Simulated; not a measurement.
Gas-phase electronic energies from the program, PBE0-D4/def2-TZVP geometries. CCSD(T)/CBS is the MP2 limit (def2-TZVPP, def2-QZVPP) plus CCSD(T) − MP2 in def2-TZVPP, frozen cores. This one scheme is used for every species. DFT in def2-TZVPP. B3LYP here is the variant with VWN-RPA as its local correlation; programs differ in this. def2 core potentials past Kr. For Sn outer-core shells are correlated without core-valence functions, which leaves a few kJ/mol of doubt a bond. Each species was taken in one conformer, which may not be the lowest.

`[NH2][SnH2][CH2]O` + HCl → `O[CH2][SnH2][Cl]` + NH₃  (ligand exchange at the Sn–N bond)

```tsv
level	ΔE (kJ/mol)	difference from CCSD(T)/CBS
PBE-D4	-104.3	2.7
r2SCAN-D4	-109.3	-2.3
ωB97X-V	-109.6	-2.6
PBE	-104.4	2.6
r2SCAN	-109.4	-2.4
PBE0	-110.8	-3.8
B3LYP	-109.8	-2.8
CCSD/def2-TZVPP	-104.0	3.0
CCSD(T)/def2-TZVPP	-101.1	5.9
HF/def2-QZVPP	-125.4	-18.4
CCSD(T)/CBS	-107.0	0
```

Largest T1 diagnostic among the species: 0.012.

From PBE to PBE0 (25 % exact exchange), in def2-TZVPP and without D4, ΔE moves by −6.5 kJ/mol. In def2-TZVPP, CCSD(T) changes the Hartree–Fock value by +23.7 kJ/mol (the triples alone add +2.9 kJ/mol) and MP2 changes it by +21.2 kJ/mol.

CCSD(T)/CBS has its own doubt, a few kJ/mol and more with outer-core shells, so smaller differences from it don't rank the levels.

Wall-clock times of runs on species here (2 to 11 atoms): PBE0-D4/def2-TZVPP single point (4 runs), 0.2 to 2.7 s each; CCSD(T)/def2-TZVPP single point (4 runs), 0.25 s to 3.5 min each. They ran on 2 to 4 threads of various AMD EPYC and Arm Neoverse processors (where recorded). Some hosts were shared, and the program was a development build.
